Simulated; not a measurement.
FH2SeSn, SMILES `[F][SnH][SeH]` radical. Charge 0, multiplicity 2. Sn takes the def2 core potential.

Q: List the harmonic frequencies (cm⁻¹, unscaled) at PBE0-D4/def2-TZVP. (Estimate.)

A: the program gave: 77, 152, 235, 436, 503, 591, 612, 1770, 2443.

Q: Is this a minimum?

A: Yes, all 9 modes are real.

Q: Give the ideal-gas thermochemistry at 298.15 K and 1 bar (rigid rotor, harmonic oscillator; point group C1, symmetry number 1).

A: Zero-point energy 40.8 kJ/mol; H(298) − E = 57.9 kJ/mol; entropy 342.1 J/(mol·K), of which translation 176.0, rotation 114.9, vibration 45.3, electronic 5.8; G(298) − E = -44.1 kJ/mol. Modes under 100 cm⁻¹ are hindered rotations or soft bends, so the harmonic entropy is rough.

Wall times of runs on this molecule (5 atoms): PBE0-D4/def2-TZVP relaxation, 70 s; PBE0-D4/def2-TZVP vibrational analysis, 1.7 min. They ran on 2 threads of AMD EPYC 7R13. The hosts were shared with other jobs. The program was a development build.
